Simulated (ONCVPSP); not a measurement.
## PBE ONCV dataset for Rh, fully relativistic all-electron reference.

The input file (ONCVPSP 4.0.1):

```
# ATOM AND REFERENCE CONFIGURATION
# atsym  z   nc   nv     iexc    psfile
  Rh 45.00    8    3        4      upf
#
#   n    l    f
    1    0    2.00
    2    0    2.00
    2    1    6.00
    3    0    2.00
    3    1    6.00
    3    2   10.00
    4    0    2.00
    4    1    6.00
    4    2    8.00
    5    0    0.50
    5    1    0.50
#
# PSEUDOPOTENTIAL AND OPTIMIZATION
# lmax
    3
#
#   l,   rc,      ep,       ncon, nbas, qcut
    0    2.90    0.00    3    6    2.50
    1    4.00    0.00    4    9    1.70
    2    2.00    0.00    5   10    8.90
    3    3.70    0.17    3    7    3.00
#
# LOCAL POTENTIAL
# lloc, lpopt,  rc(5),   dvloc0
    4    5    1.70    0.00
#
# VANDERBILT-KLEINMAN-BYLANDER PROJECTORs
# l, nproj, debl
    0    2    1.80
    1    3    0.90
    2    3    2.40
    3    2    0.40
#
# MODEL CORE CHARGE
# icmod, fcfact, rcfact
    3    3.75    1.20
#
# LOG DERIVATIVE ANALYSIS
# epsh1, epsh2, depsh
   -2.00    5.00    0.02
#
# OUTPUT GRID
# rlmax, drl
    6.00    0.01
#
# TEST CONFIGURATIONS
# ncnf
    4
# nvcnf
#   n    l    f
    3
    4    2    8.00
    5    0    1.00
    5    1    0.00
#
    3
    4    2    8.00
    5    0    0.00
    5    1    0.00
#
    3
    4    2    7.00
    5    0    0.00
    5    1    0.00
#
    3
    4    2    8.50
    5    0    0.50
    5    1    0.00
#
```

Command:

```bash
oncvpspr.x < Rh.dat > Rh.out
```

Resulting log (shortened: citation, most of the input echo, consistency checks and plot data are left out):

```
ONCVPSP  (Optimized Norm-Conservinng Vanderbilt PSeudopotential)
relativistic version 4.0.1

#   n    l    f        energy (Ha)
    1    0    2.00    -8.4623769D+02
    2    0    2.00    -1.2268192D+02
    2    1    6.00    -1.0827233D+02    -1.1358700D+02
    3    0    2.00    -2.1951123D+01
    3    1    6.00    -1.7477764D+01    -1.8392040D+01
    3    2   10.00    -1.0998241D+01    -1.1178538D+01
    4    0    2.00    -3.0639651D+00
    4    1    6.00    -1.8416685D+00    -1.9847434D+00
    4    2    8.00    -2.4590977D-01    -2.6040980D-01
    5    0    0.50    -1.8133999D-01
    5    1    0.50    -4.7418238D-02    -5.1727387D-02

Reference configufation results
  iterations    30
  all-electron total energy (Ha)   -4.78496163D+03

Begin loop to  construct optimized pseudo wave functions
and semi-local pseudopoentials for all angular momenta

   Wellstate for l =  0  n =  7 kap= -1
     eigenvalue =   1.6187
     asymptotic potential =   2.1187
     half-point radius =  4.8886

Calculating optimized projector #   1

 for l=   0

    Fraction of norm inside rc  0.448215
    Optimizing pswf for qcut=   2.50 a_B^-1,  ecut=   3.12 Ha
    Residual kinetic energy error=  4.19D-04 Ha

    Energy error per electron        Cutoff
         Ha          eV             Ha
         0.01000     0.27211        1.52
         0.00100     0.02721        2.69
         0.00010     0.00272        8.48
         0.00001     0.00027       16.12

Calculating optimized projector #   2

 for l=   0

    Fraction of norm inside rc  0.189742
    Optimizing pswf for qcut=   2.50 a_B^-1,  ecut=   3.12 Ha
    Residual kinetic energy error=  5.69D-02 Ha

    Energy error per electron        Cutoff
         Ha          eV             Ha
         0.01000     0.27211        4.93
         0.00100     0.02721       13.19
         0.00010     0.00272       17.53
         0.00001     0.00027       30.43

   Wellstate for l =  1  n =  7 kap= -2
     eigenvalue =   0.8526
     asymptotic potential =   1.3526
     half-point radius =  7.2303

   Wellstate for l =  1  n =  8 kap= -2
     eigenvalue =   1.7526
     asymptotic potential =   2.2526
     half-point radius =  6.6749

Calculating optimized projector #   1

 for l=   1

    Fraction of norm inside rc  0.350869
    Optimizing pswf for qcut=   1.70 a_B^-1,  ecut=   1.45 Ha
    Residual kinetic energy error=  3.91D-05 Ha

    Energy error per electron        Cutoff
         Ha          eV             Ha
         0.01000     0.27211        0.45
         0.00100     0.02721        0.77
         0.00010     0.00272        1.25
         0.00001     0.00027        8.96

Calculating optimized projector #   2

 for l=   1

    Fraction of norm inside rc  0.250443
    Optimizing pswf for qcut=   1.70 a_B^-1,  ecut=   1.45 Ha
    Residual kinetic energy error=  1.40D-02 Ha

    Energy error per electron        Cutoff
         Ha          eV             Ha
         0.01000     0.27211        1.86
         0.00100     0.02721        3.08
         0.00010     0.00272       18.15
         0.00001     0.00027       22.01

Calculating optimized projector #   3

 for l=   1

    Fraction of norm inside rc  0.263091
    Optimizing pswf for qcut=   1.70 a_B^-1,  ecut=   1.45 Ha
    Residual kinetic energy error=  5.74D-01 Ha

    Energy error per electron        Cutoff
         Ha          eV             Ha
         0.01000     0.27211        3.52
         0.00100     0.02721        5.16
         0.00010     0.00272       13.57
         0.00001     0.00027       26.24

   Wellstate for l =  1  n =  7 kap=  1
     eigenvalue =   0.8483

   Wellstate for l =  1  n =  8 kap=  1
     eigenvalue =   1.7418

Calculating optimized projector #   1

 for l=   1

    Fraction of norm inside rc  0.388140
    Optimizing pswf for qcut=   1.70 a_B^-1,  ecut=   1.45 Ha
    Residual kinetic energy error=  3.15D-05 Ha

    Energy error per electron        Cutoff
         Ha          eV             Ha
         0.01000     0.27211        0.51
         0.00100     0.02721        0.86
         0.00010     0.00272        1.42
         0.00001     0.00027        4.34

Calculating optimized projector #   2

 for l=   1

    Fraction of norm inside rc  0.256984
    Optimizing pswf for qcut=   1.70 a_B^-1,  ecut=   1.45 Ha
    Residual kinetic energy error=  1.48D-02 Ha

    Energy error per electron        Cutoff
         Ha          eV             Ha
         0.01000     0.27211        1.81
         0.00100     0.02721        2.92
         0.00010     0.00272       16.85
         0.00001     0.00027       21.87

Calculating optimized projector #   3

 for l=   1

    Fraction of norm inside rc  0.264703
    Optimizing pswf for qcut=   1.70 a_B^-1,  ecut=   1.45 Ha
    Residual kinetic energy error=  5.99D-01 Ha

    Energy error per electron        Cutoff
         Ha          eV             Ha
         0.01000     0.27211        3.46
         0.00100     0.02721        4.96
         0.00010     0.00272       11.72
         0.00001     0.00027       25.45

   Wellstate for l =  2  n =  6 kap= -3
     eigenvalue =   2.1541
     asymptotic potential =   2.6541
     half-point radius =  3.7337

   Wellstate for l =  2  n =  7 kap= -3
     eigenvalue =   4.5541
     asymptotic potential =   5.0541
     half-point radius =  3.4928

Calculating optimized projector #   1

 for l=   2

    Fraction of norm inside rc  0.766484
    Optimizing pswf for qcut=   8.89 a_B^-1,  ecut=  39.53 Ha
    Residual kinetic energy error=  2.25D-08 Ha

    Energy error per electron        Cutoff
         Ha          eV             Ha
         0.01000     0.27211       18.99
         0.00100     0.02721       24.44
         0.00010     0.00272       28.89
         0.00001     0.00027       32.56

Calculating optimized projector #   2

 for l=   2

    Fraction of norm inside rc  0.159570
    Optimizing pswf for qcut=   8.89 a_B^-1,  ecut=  39.53 Ha
    Residual kinetic energy error=  3.43D-07 Ha

    Energy error per electron        Cutoff
         Ha          eV             Ha
         0.01000     0.27211       19.63
         0.00100     0.02721       25.60
         0.00010     0.00272       30.68
         0.00001     0.00027       34.59

Calculating optimized projector #   3

 for l=   2

    Fraction of norm inside rc  0.160338
    Optimizing pswf for qcut=   8.89 a_B^-1,  ecut=  39.53 Ha
    Residual kinetic energy error=  3.50D-06 Ha

    Energy error per electron        Cutoff
         Ha          eV             Ha
         0.01000     0.27211       22.67
         0.00100     0.02721       28.66
         0.00010     0.00272       33.69
         0.00001     0.00027       37.91

   Wellstate for l =  2  n =  6 kap=  2
     eigenvalue =   2.1396

   Wellstate for l =  2  n =  7 kap=  2
     eigenvalue =   4.5483

Calculating optimized projector #   1

 for l=   2

    Fraction of norm inside rc  0.777504
    Optimizing pswf for qcut=   8.89 a_B^-1,  ecut=  39.53 Ha
    Residual kinetic energy error=  2.58D-08 Ha

    Energy error per electron        Cutoff
         Ha          eV             Ha
         0.01000     0.27211       19.23
         0.00100     0.02721       24.54
         0.00010     0.00272       29.08
         0.00001     0.00027       32.72

Calculating optimized projector #   2

 for l=   2

    Fraction of norm inside rc  0.161546
    Optimizing pswf for qcut=   8.89 a_B^-1,  ecut=  39.53 Ha
    Residual kinetic energy error=  3.81D-07 Ha

    Energy error per electron        Cutoff
         Ha          eV             Ha
         0.01000     0.27211       19.83
         0.00100     0.02721       25.80
         0.00010     0.00272       30.87
         0.00001     0.00027       34.75

Calculating optimized projector #   3

 for l=   2

    Fraction of norm inside rc  0.161246
    Optimizing pswf for qcut=   8.89 a_B^-1,  ecut=  39.53 Ha
    Residual kinetic energy error=  3.86D-06 Ha

    Energy error per electron        Cutoff
         Ha          eV             Ha
         0.01000     0.27211       22.87
         0.00100     0.02721       28.86
         0.00010     0.00272       33.87
         0.00001     0.00027       38.07

   Wellstate for l =  3  n =  4 kap= -4
     eigenvalue =   0.1700
     asymptotic potential =   0.6700
     half-point radius = 12.4688

   Wellstate for l =  3  n =  5 kap= -4
     eigenvalue =   0.5700
     asymptotic potential =   1.0700
     half-point radius =  8.6149

Calculating optimized projector #   1

 for l=   3

    Fraction of norm inside rc  0.024570
    Optimizing pswf for qcut=   3.01 a_B^-1,  ecut=   4.52 Ha
    Residual kinetic energy error=  1.66D-06 Ha

    Energy error per electron        Cutoff
         Ha          eV             Ha
         0.01000     0.27211        0.44
         0.00100     0.02721        1.14
         0.00010     0.00272        2.49
         0.00001     0.00027        3.68

Calculating optimized projector #   2

 for l=   3

    Fraction of norm inside rc  0.291875
    Optimizing pswf for qcut=   3.01 a_B^-1,  ecut=   4.52 Ha
    Residual kinetic energy error=  4.52D-04 Ha

    Energy error per electron        Cutoff
         Ha          eV             Ha
         0.01000     0.27211        2.55
         0.00100     0.02721        4.04
         0.00010     0.00272        6.44
         0.00001     0.00027       18.09

   Wellstate for l =  3  n =  4 kap=  3
     eigenvalue =   0.1700

   Wellstate for l =  3  n =  5 kap=  3
     eigenvalue =   0.5700

Calculating optimized projector #   1

 for l=   3

    Fraction of norm inside rc  0.024573
    Optimizing pswf for qcut=   3.01 a_B^-1,  ecut=   4.52 Ha
    Residual kinetic energy error=  1.66D-06 Ha

    Energy error per electron        Cutoff
         Ha          eV             Ha
         0.01000     0.27211        0.44
         0.00100     0.02721        1.14
         0.00010     0.00272        2.49
         0.00001     0.00027        3.68

Calculating optimized projector #   2

 for l=   3

    Fraction of norm inside rc  0.291957
    Optimizing pswf for qcut=   3.01 a_B^-1,  ecut=   4.52 Ha
    Residual kinetic energy error=  4.54D-04 Ha

    Energy error per electron        Cutoff
         Ha          eV             Ha
         0.01000     0.27211        2.55
         0.00100     0.02721        4.04
         0.00010     0.00272        6.45
         0.00001     0.00027       18.10

Construct Vanderbilt / Kleinmman-Bylander projectors

B matrix Hermiticity error, ll=  0  kap= -1
   1   2   -7.3904D-05

  Orthonormal projector coefficients  5.2824E+00  7.2005E-01

B matrix Hermiticity error, ll=  1  kap= -2
   1   2   -1.6559D-05
   1   3    2.1219D-05
   2   3    3.7675D-05

  Orthonormal projector coefficients  3.6168E+00  1.2090E+00  2.6072E-01

B matrix Hermiticity error, ll=  1  kap=  1
   1   2   -1.7228D-05
   1   3    2.2585D-05
   2   3    3.8115D-05

  Orthonormal projector coefficients  3.5685E+00  1.1096E+00  2.4078E-01

B matrix Hermiticity error, ll=  2  kap= -3
   1   2   -2.1575D-04
   1   3    3.1421D-04
   2   3    1.8819D-04

  Orthonormal projector coefficients -2.5368E+00 -9.8326E-01 -1.4513E-01

B matrix Hermiticity error, ll=  2  kap=  2
   1   2   -2.1964D-04
   1   3    3.2159D-04
   2   3    1.8984D-04

  Orthonormal projector coefficients -2.6338E+00 -1.0253E+00 -1.5030E-01

B matrix Hermiticity error, ll=  3  kap= -4
   1   2    1.1033D-06

  Orthonormal projector coefficients -1.4250E+00 -1.0588E+00

B matrix Hermiticity error, ll=  3  kap=  3
   1   2    1.1035D-06

  Orthonormal projector coefficients -1.4216E+00 -1.0593E+00

 Orthonormal scalar projector coefficients, l =  1
  3.5999E+00  1.1756E+00  2.5392E-01  1.0945E-03  1.8307E-04  5.0185E-06

 Orthonormal spin-orbit projector coefficients, l =  1
  1.1294E-01 -6.1044E-02  4.6961E-02  1.8552E-02 -5.4119E-03 -2.6595E-04

 Orthonormal scalar projector coefficients, l =  2
 -2.5756E+00 -1.0001E+00 -1.4719E-01 -2.3139E-05 -1.5860E-07 -5.2766E-08

 Orthonormal spin-orbit projector coefficients, l =  2
  4.0486E-02  1.5777E-02  2.2889E-03 -8.0981E-04 -9.5413E-06 -1.9256E-06

 Orthonormal scalar projector coefficients, l =  3
 -1.4235E+00 -1.0590E+00 -1.1924E-07 -4.9999E-09

 Orthonormal spin-orbit projector coefficients, l =  3
 -1.2334E-03  3.7978E-04  4.0649E-05 -5.2448E-06

Model core correction analysis
  based on d2Exc/dn_idn_j

d2excae - all-electron derivatives

   -1.515093D-02   -6.953636D-03   -2.790671D-03
   -6.952879D-03   -2.270761D-02   -1.716018D-02
   -2.789436D-03   -1.715714D-02   -2.427500D-02

d2excps - pseudofunction derivatives with no core correction

   -2.972886D-02   -1.041452D-02   -4.087381D-03
   -1.041245D-02   -2.969293D-02   -2.203450D-02
   -4.085144D-03   -2.203160D-02   -2.997738D-02

rms 2nd derivative error    6.400122E-03

rmatch, rhocmatch    1.3014    3.3302

Teter function model core charge with specified parameters

d2excps - pseudofunction derivatives with core correction

   -2.401258D-02   -1.010091D-02   -4.026484D-03
   -1.009891D-02   -2.955447D-02   -2.199275D-02
   -4.024237D-03   -2.198981D-02   -2.996272D-02

rms 2nd derivative error    5.025730E-03

Pseudoatom total energy  -22.203394

Diagnostic tests using Vanderbilt-Kleinman-Bylander pseudopotentials
  relativistic with J = L +/- 1/2 projectors

   l  kap   rcore       rmatch      e in        delta e    norm test   slope test

   0  -1   2.9009971   2.9890776  -0.1813400   0.0000152   1.0000179   1.0003170
   0  -1   2.9009971   2.9890776   1.6186600   0.0001064   1.0000499   1.0000499

   1  -2   4.0071745   4.1288410  -0.0474182  -0.0000001   1.0000070   1.0000155
   1   1   4.0071745   4.1288410  -0.0517274   0.0000001   1.0000081   1.0000062
   1  -2   4.0071745   4.1288410   0.8525818   0.0000042   1.0000668   1.0000668
   1   1   4.0071745   4.1288410   0.8418152   0.0000042   1.0000655   1.0000655
   1  -2   4.0071745   4.1288410   1.7525818   0.0000013   1.0001375   1.0001375
   1   1   4.0071745   4.1288410   1.7394840   0.0000009   1.0001372   1.0001371

   2  -3   2.0020388   2.0628250  -0.2459098  -0.0000057   1.0000867   1.0000954
   2   2   2.0020388   2.0628250  -0.2604098  -0.0000021   1.0000937   1.0000833
   2  -3   2.0020388   2.0628250   2.1540902   0.0000229   1.0002033   1.0002033
   2   2   2.0020388   2.0628250   2.1483462   0.0000266   1.0002022   1.0002022
   2  -3   2.0020388   2.0628250   4.5540902  -0.0000560   1.0003839   1.0003839
   2   2   2.0020388   2.0628250   4.5479439  -0.0000474   1.0003797   1.0003797

   3  -4   3.7073578   3.8199212   0.1700000  -0.0000273   0.9999846   0.9999846
   3   3   3.7073578   3.8199212   0.1699988  -0.0000270   0.9999847   0.9999847
   3  -4   3.7073578   3.8199212   0.5700000   0.0000128   0.9999653   0.9999653
   3   3   3.7073578   3.8199212   0.5699797   0.0000130   0.9999654   0.9999654

Diagnostic tests using Vanderbilt-Kleinman-Bylander pseudopotentials
  relativistic with scalar and spin-orbit non-local projectors

   l  kap   rcore       rmatch      e in        delta e    norm test   slope test

   0  -1   2.9009971   2.9890776  -0.1813400   0.0000152   1.0000179   1.0003170
   0  -1   2.9009971   2.9890776   1.6186600   0.0001064   1.0000499   1.0000499

   1  -2   4.0071745   4.1288410  -0.0474182  -0.0000032   0.9999910   0.9995193
   1   1   4.0071745   4.1288410  -0.0517274  -0.0000032   0.9999949   0.9997066
   1  -2   4.0071745   4.1288410   0.8525818  -0.0000004   1.0000823   1.0000823
   1   1   4.0071745   4.1288410   0.8418152  -0.0000020   1.0000847   1.0000847
   1  -2   4.0071745   4.1288410   1.7525818  -0.0000829   1.0001952   1.0001952
   1   1   4.0071745   4.1288410   1.7394840  -0.0000905   1.0001962   1.0001962

   2  -3   2.0020388   2.0628250  -0.2459098  -0.0000035   1.0000869   1.0001003
   2   2   2.0020388   2.0628250  -0.2604098  -0.0000033   1.0000937   1.0000808
   2  -3   2.0020388   2.0628250   2.1540902   0.0000238   1.0002026   1.0002026
   2   2   2.0020388   2.0628250   2.1483462   0.0000260   1.0002026   1.0002026
   2  -3   2.0020388   2.0628250   4.5540902  -0.0000526   1.0003836   1.0003836
   2   2   2.0020388   2.0628250   4.5479439  -0.0000499   1.0003799   1.0003799

   3  -4   3.7073578   3.8199212   0.1700000  -0.0000273   0.9999845   0.9999845
   3   3   3.7073578   3.8199212   0.1699988  -0.0000270   0.9999847   0.9999847
   3  -4   3.7073578   3.8199212   0.5700000   0.0000128   0.9999653   0.9999653
   3   3   3.7073578   3.8199212   0.5699797   0.0000130   0.9999654   0.9999654

Ghost test for J = L + 1/2

 Testing for bound ghosts
   n   l    E NL Schr. Eq   E Basis Diag.   E Cutoff

   1   0       -0.181325       -0.180118     14.90

   2   1       -0.047418       -0.045132     31.05

   3   2       -0.245915       -0.245077    169.16

 Testing for highly-localized positive-energy ghosts
       l    <radius>/rc     E Basis Diag.   E Cutoff

       0        0.268575        0.341776     14.90  WARNING - GHOST(+)

       1        0.582370        2.452471     31.05  WARNING - GHOST(+)

Ghost test for J = L - 1/2

 Testing for bound ghosts
   n   l    E NL Schr. Eq   E Basis Diag.   E Cutoff

   1   0       -0.181325       -0.180118     14.90

   2   1       -0.051727       -0.049877     31.05

   3   2       -0.260412       -0.259693    169.16

 Testing for highly-localized positive-energy ghosts
       l    <radius>/rc     E Basis Diag.   E Cutoff

       0        0.268575        0.341776     14.90  WARNING - GHOST(+)

       1        0.809269        2.589910     31.05  WARNING - GHOST(+)

Test configuration 0

   n   l kap    f        eae           eps        diff
   1   0  -1  2.0000 -846.23769256
   2   0  -1  2.0000 -122.68192130
   2   1  -2  4.0000 -108.27233251
   2   1   1  2.0000 -113.58699680
   3   0  -1  2.0000  -21.95112276
   3   1  -2  4.0000  -17.47776378
   3   1   1  2.0000  -18.39204025
   3   2  -3  6.0000  -10.99824092
   3   2   2  4.0000  -11.17853804
   4   0  -1  2.0000   -3.06396512
   4   1  -2  4.0000   -1.84166852
   4   1   1  2.0000   -1.98474343
   4   2  -3  4.8000   -0.24590977   -0.24591544   -5.68E-06
   4   2   2  3.2000   -0.26040980   -0.26041188   -2.08E-06
   5   0  -1  0.5000   -0.18133999   -0.18132484    1.52E-05
   5   1  -2  0.3333   -0.04741824   -0.04741831   -7.57E-08
   5   1   1  0.1667   -0.05172739   -0.05172731    7.88E-08

    Total energies and differences
      AE_ref= -4.78496163E+03  AE_tst= -4.78496163E+03  dif=  0.00E+00
      PS_ref= -2.22033939E+01  PS_tst= -2.22033939E+01  dif= -6.75E-14
      PSP excitation error=  6.75E-14

Test configuration 1

   n   l kap    f        eae           eps        diff
   1   0  -1  2.0000 -846.20405329
   2   0  -1  2.0000 -122.64944065
   2   1  -2  4.0000 -108.23981457
   2   1   1  2.0000 -113.55445706
   3   0  -1  2.0000  -21.91819834
   3   1  -2  4.0000  -17.44484373
   3   1   1  2.0000  -18.35912855
   3   2  -3  6.0000  -10.96541991
   3   2   2  4.0000  -11.14572175
   4   0  -1  2.0000   -3.02995362
   4   1  -2  4.0000   -1.80730379
   4   1   1  2.0000   -1.95047326
   4   2  -3  4.8000   -0.21266650   -0.21295458   -2.88E-04
   4   2   2  3.2000   -0.22705946   -0.22734581   -2.86E-04
   5   0  -1  1.0000   -0.15805734   -0.15823822   -1.81E-04
   5   1  -2  0.0000   -0.03010520   -0.03010520    0.00E+00
   5   1   1  0.0000   -0.03397079   -0.03397079    0.00E+00

    Total energies and differences
      AE_ref= -4.78496163E+03  AE_tst= -4.78502626E+03  dif= -6.46E-02
      PS_ref= -2.22033939E+01  PS_tst= -2.22680727E+01  dif= -6.47E-02
      PSP excitation error=  4.88E-05

Test configuration 2

   n   l kap    f        eae           eps        diff
   1   0  -1  2.0000 -846.48610063
   2   0  -1  2.0000 -122.92722728
   2   1  -2  4.0000 -108.51781652
   2   1   1  2.0000 -113.83255165
   3   0  -1  2.0000  -22.19721819
   3   1  -2  4.0000  -17.72385914
   3   1   1  2.0000  -18.63811852
   3   2  -3  6.0000  -11.24409315
   3   2   2  4.0000  -11.42438059
   4   0  -1  2.0000   -3.31251033
   4   1  -2  4.0000   -2.09121651
   4   1   1  2.0000   -2.23402550
   4   2  -3  4.8000   -0.49332277   -0.49274173    5.81E-04
   4   2   2  3.2000   -0.50808335   -0.50748013    6.03E-04
   5   0  -1  0.0000   -0.39613364   -0.39613364    0.00E+00
   5   1  -2  0.0000   -0.22499413   -0.22499413    0.00E+00
   5   1   1  0.0000   -0.23333563   -0.23333563    0.00E+00

    Total energies and differences
      AE_ref= -4.78496163E+03  AE_tst= -4.78475203E+03  dif=  2.10E-01
      PS_ref= -2.22033939E+01  PS_tst= -2.19938618E+01  dif=  2.10E-01
      PSP excitation error=  7.08E-05

Test configuration 3

psatom_r: WARNING lschvkbb convergence error n,l,kap,iter=   2   1  -2

ea(ii),et,emin,emax -5.146486E-02 -5.661135E-02 -5.661135E-02 -5.661135E-02
run_config_r: WARNING for fully non-local PS atom,
 WARNING no output for configuration 4

Test configuration 4

   n   l kap    f        eae           eps        diff
   1   0  -1  2.0000 -846.14427933
   2   0  -1  2.0000 -122.58623170
   2   1  -2  4.0000 -108.17681699
   2   1   1  2.0000 -113.49154113
   3   0  -1  2.0000  -21.85556949
   3   1  -2  4.0000  -17.38220797
   3   1   1  2.0000  -18.29648593
   3   2  -3  6.0000  -10.90254018
   3   2   2  4.0000  -11.08283553
   4   0  -1  2.0000   -2.97050668
   4   1  -2  4.0000   -1.75036179
   4   1   1  2.0000   -1.89284778
   4   2  -3  5.1000   -0.16769043   -0.16759768    9.28E-05
   4   2   2  3.4000   -0.18149687   -0.18136092    1.36E-04
   5   0  -1  0.5000   -0.14026851   -0.14068913   -4.21E-04
   5   1  -2  0.0000   -0.02224699   -0.02224699    0.00E+00
   5   1   1  0.0000   -0.02540108   -0.02540108    0.00E+00

    Total energies and differences
      AE_ref= -4.78496163E+03  AE_tst= -4.78504946E+03  dif= -8.78E-02
      PS_ref= -2.22033939E+01  PS_tst= -2.22911531E+01  dif= -8.78E-02
      PSP excitation error= -7.23E-05
```

The run took about 12 s on one core of a shared server CPU.
